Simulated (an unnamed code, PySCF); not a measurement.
Reaction R1 + R2 → P1, each structure at its B3LYP-D3(BJ)/def2-TZVP stationary point, reached from a drawn start (curvature not checked).
P1, C2H4O (SMILES C#C.O) (charge 0, multiplicity 1):
```xyz
7

O      0.6069     0.0471    -1.9730
H      0.3057     0.8209    -2.4606
H      0.3224    -0.7131    -2.4912
H      0.1717     0.0002     0.1354
C     -0.1339    -0.0247     1.1601
C     -0.4833    -0.0528     2.3061
H     -0.7895    -0.0776     3.3231
```
R1: C2H2 (SMILES C#C), charge 0, multiplicity 1.
R2, H2O (SMILES O) (charge 0, multiplicity 1):
```xyz
3

O      0.00000     0.00000     0.38961
H      0.00000     0.76499    -0.19486
H      0.00000    -0.76499    -0.19486
```

P less R. No zero-point or thermal terms. One arrangement of each flexible species, with no search for the lowest. No counterpoise correction.

Codes used: the unnamed code with Gaussian orbitals; PySCF for the D3/D4 terms. All values are computed, each at the level named.

### Question
One of these levels gives -2.68 kcal/mol for the reaction energy. Which?
A. BLYP/def2-TZVPPD
B. PBE/def2-TZVPPD
C. PBE-D4/def2-TZVPPD

### Answer
B, PBE/def2-TZVPPD. The others give -3.08 (PBE-D4/def2-TZVPPD), -1.83 (BLYP/def2-TZVPPD)
